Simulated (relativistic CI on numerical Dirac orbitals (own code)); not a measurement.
Cm³⁺: computed level list

Computed by Dirac-Coulomb-Breit CI, orbitals from a KLI potential per configuration, model QED, valence Slater integrals scaled by 0.85, P86 correlation energy added to each configuration (own radial code, finite nucleus).

CI space (outside the closed core [Xe] 4f14 5d10 6s2): 5f⁷6p⁶, 5f⁶6p⁶6d, 5f⁶6p⁶7s, 5f⁶6p⁶7p, 5f⁹6p⁴, 5f⁶6p⁶8s, 5f⁶6p⁶9s. Levels of other configurations are missing.

The lowest level is 5f⁷6p⁶ ⁸S°7/2, with 81 % of that term; Hund's rules for 5f⁷6p⁶ give ⁸S° with J = 7/2, in agreement.

```
No.  Configuration  Term     J  E (eV)   %  Landé g  Lifetime (s)  jj configuration (%)
  1         5f⁷6p⁶   ⁸S°   7/2  0.0000  81    1.939                5f5/2^4 5f7/2^3 (36)
  2         5f⁷6p⁶   ⁴D°   7/2  2.3356  20    1.380      2.52e-02            5f7/2 (63)
  3         5f⁷6p⁶   ⁶P°   5/2  2.7108  50    1.680      2.05e-02  5f5/2^5 5f7/2^2 (45)
  4         5f⁷6p⁶   ⁶I°   7/2  2.8508  48    0.777      7.27e-02  5f5/2^5 5f7/2^2 (59)
  5         5f⁷6p⁶   ⁶P°   3/2  2.9605  65    2.178      2.67e+00  5f5/2^4 5f7/2^3 (45)
  6         5f⁷6p⁶   ⁶I°   9/2  3.0374  56    0.959      3.03e-01  5f5/2^5 5f7/2^2 (60)
  7         5f⁷6p⁶   ⁶I°  17/2  3.2156  71    1.250                5f5/2^5 5f7/2^2 (39)
  8         5f⁷6p⁶   ⁶I°  11/2  3.2671  73    1.055      2.15e+00  5f5/2^4 5f7/2^3 (46)
  9         5f⁷6p⁶   ⁶I°  13/2  3.3740  78    1.151      1.90e+01  5f5/2^4 5f7/2^3 (42)
 10         5f⁷6p⁶   ⁶I°  15/2  3.4070  81    1.217      6.03e+00  5f5/2^4 5f7/2^3 (49)
 11         5f⁷6p⁶   ⁶D°   9/2  3.4824  51    1.370      9.60e-02  5f5/2^4 5f7/2^3 (64)
 12         5f⁷6p⁶   ⁶D°   7/2  3.7650  38    1.467      4.07e-02  5f5/2^5 5f7/2^2 (38)
 13         5f⁷6p⁶   ⁶D°   1/2  3.9781  92    3.154      6.12e-02  5f5/2^4 5f7/2^3 (46)
 14         5f⁷6p⁶   ⁶I°   7/2  4.0008  23    1.069      1.92e-02  5f5/2^4 5f7/2^3 (42)
 15         5f⁷6p⁶   ⁶P°   5/2  4.0188  35    1.519      2.45e-02  5f5/2^3 5f7/2^4 (38)
 16         5f⁷6p⁶   ⁶D°   3/2  4.0525  60    1.856      6.32e-02  5f5/2^4 5f7/2^3 (45)
 17         5f⁷6p⁶   ⁶D°   5/2  4.0884  20    1.065      4.37e-02  5f5/2^5 5f7/2^2 (49)
 18         5f⁷6p⁶   ⁶G°  11/2  4.3086  34    1.313      1.59e-01  5f5/2^4 5f7/2^3 (46)
 19         5f⁷6p⁶   ⁶G°   9/2  4.4051  30    1.282      2.18e-01  5f5/2^5 5f7/2^2 (46)
 20         5f⁷6p⁶   ⁶G°   3/2  4.4302  34    0.609      6.29e-02  5f5/2^4 5f7/2^3 (61)
 21         5f⁷6p⁶   ⁴N°  17/2  4.4559  33    0.984      8.55e-02  5f5/2^5 5f7/2^2 (50)
 22         5f⁷6p⁶   ⁶G°  13/2  4.6984  30    1.180      9.12e-02  5f5/2^5 5f7/2^2 (48)
 23         5f⁷6p⁶   ⁴G°   9/2  4.7187  25    1.165      3.06e-02  5f5/2^3 5f7/2^4 (37)
 24         5f⁷6p⁶   ⁴G°  11/2  4.7583  25    1.158      9.04e-02  5f5/2^5 5f7/2^2 (54)
 25         5f⁷6p⁶   ⁶G°   7/2  4.7621  35    1.150      2.81e-02  5f5/2^4 5f7/2^3 (53)
 26         5f⁷6p⁶   ⁶G°  13/2  4.8100  30    1.217      2.08e-01  5f5/2^4 5f7/2^3 (45)
 27         5f⁷6p⁶   ⁴D°   1/2  4.8182  49   -0.253      1.09e-01  5f5/2^4 5f7/2^3 (46)
 28         5f⁷6p⁶   ⁴F°   7/2  4.9463  25    1.137      1.58e-01  5f5/2^4 5f7/2^3 (48)
 29         5f⁷6p⁶   ⁴N°  19/2  5.0113  53    1.029      2.52e-01  5f5/2^4 5f7/2^3 (89)
 30         5f⁷6p⁶   ⁶G°   5/2  5.0871  25    0.873      5.50e-02  5f5/2^4 5f7/2^3 (61)
 31         5f⁷6p⁶   ⁴L°  13/2  5.0996  35    1.013                5f5/2^4 5f7/2^3 (76)
 32         5f⁷6p⁶   ⁴N°  23/2  5.1114  66    1.092                5f5/2^4 5f7/2^3 (82)
 33         5f⁷6p⁶   ⁴L°  15/2  5.1762  40    1.040                5f5/2^3 5f7/2^4 (34)
 34         5f⁷6p⁶   ⁴K°  11/2  5.2502  40    0.986                5f5/2^4 5f7/2^3 (74)
 35         5f⁷6p⁶   ⁶G°   3/2  5.2577  35    0.684                5f5/2^3 5f7/2^4 (45)
 36         5f⁷6p⁶   ⁴H°   7/2  5.2635  39    0.979                5f5/2^4 5f7/2^3 (45)
 37         5f⁷6p⁶   ⁶G°   5/2  5.2746  25    1.038                5f5/2^4 5f7/2^3 (40)
 38         5f⁷6p⁶   ⁴N°  21/2  5.2820  77    1.057                5f5/2^4 5f7/2^3 (60)
 39         5f⁷6p⁶   ⁶H°  15/2  5.2884  35    1.177                5f5/2^4 5f7/2^3 (63)
 40         5f⁷6p⁶   ⁶G°   9/2  5.3080  22    1.078                5f5/2^4 5f7/2^3 (47)
 41         5f⁷6p⁶   ⁴F°   5/2  5.3697  26    0.974                5f5/2^4 5f7/2^3 (43)
 42         5f⁷6p⁶   ⁴N°  17/2  5.3894  38    1.023                5f5/2^3 5f7/2^4 (62)
 43         5f⁷6p⁶   ⁴G°  11/2  5.3952  30    1.179                5f5/2^4 5f7/2^3 (68)
 44         5f⁷6p⁶   ⁶H°   9/2  5.4001  20    1.174                5f5/2^4 5f7/2^3 (48)
 45         5f⁷6p⁶   ⁴H°   9/2  5.5342  44    1.036                5f5/2^4 5f7/2^3 (58)
```

Energies count from the lowest computed level; ° marks odd parity; lifetimes are radiative, by E1, M1, E2 decay to levels of this space only; some are left blank where a channel outside the calculation adds to the decay or the decay crosses a small, uncertain gap. Filled j subshells are mostly left out of the jj labels.

The mean weight of the leading LS term, summed over parents, in these 45 levels is 43 %, and that of the leading jj configuration (from the same eigenvectors) 52 %.

Correlation outside the listed configurations is missing or only estimated: errors of thousands of cm⁻¹ between configurations and terms are usual at this charge. Rates and lifetimes follow the computed energies and can be off by large factors. The fine structure of a lone outer electron comes out too small, for d and f at times inverted, and misplaced configurations move strength between like terms.

LS names give the leading component of a level, which can be under half, so a name can repeat, a term be missing and a line seem to break the LS rules.

Time and hardware: the calculation behind this took 21 s of wall time on one thread (processor not recorded).
